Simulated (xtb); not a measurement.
Intended: C₄H₉NO (SMILES CC(=O)N(C)C), singlet, geometry from GFN2-xTB, GFN2-xTB run with xtb.

The xtb input:
```
$ xtb mol.xyz --gfn 2 --chrg 0 --uhf 0 --json

# file mol.xyz
16

C    -1.67732196   -0.50074772   -0.65125544
N    -0.57422778   -0.00792134    0.14175086
C    -0.86869143    0.33280828    1.51208061
C     0.67424499   -0.00386145   -0.38905005
C     1.78455202    0.44966916    0.53412904
O     0.88585823   -0.33651426   -1.53961564
H    -2.44944444    0.26546260   -0.74932265
H    -1.29193779   -0.75297076   -1.63723256
H    -2.11223673   -1.39244003   -0.19336541
H    -0.34513720    1.23939610    1.81400081
H    -0.34513720    1.23939610    1.81400081
H    -0.59346284   -0.47578459    2.19769932
H    -1.93881019    0.51078421    1.60496050
H     2.72960926    0.32720761    0.01256754
H     1.66052237    1.49927813    0.79283406
H     1.79692460   -0.14057928    1.44710246
```

The log (banner, timings and long lists left out):

```
   ID    Z sym.   atoms
    1    6 C      1, 3-5
    2    7 N      2
    3    8 O      6
    4    1 H      7-16

           -------------------------------------------------
          |                Calculation Setup                |
           -------------------------------------------------

########################################################################
[ERROR] Program stopped due to fatal error
-3- Some atoms in the start geometry are *very* close
-2- XTB REFUSES TO CONTINUE WITH THIS CALCULATION!
-1- Found *very* short distance of  0.000E+00 for H10-H11
########################################################################
```

### Question
Why isn't this the intended calculation, and what should change?

### Answer
The line of atom 10 was pasted twice. The program stops before any SCF cycle: `-1- Found *very* short distance of  0.000E+00 for H10-H11`. Mend: delete the second copy.
```diff
 # file mol.xyz
-16
+15
-H    -0.34513720    1.23939610    1.81400081
```
The mended run converges to -20.15427 Eh.
